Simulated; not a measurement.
The gradient vanishes at this geometry of BeH2 (point group D∞h).

```xyz
3

Be    -0.0002     0.0002     0.0002
H      0.5438    -0.7400     0.9810
H     -0.5436     0.7398    -0.9813
```
Charge 0, spin multiplicity 1.

### Question
A frequency calculation with PBE/def2-TZVP, unrestricted follows. What does it show?

### Answer
Minimum. Modes (cm⁻¹): 702, 702, 1966, 2183. No other multiplicity that converged ends lower. At this point <S²> = 0.00.
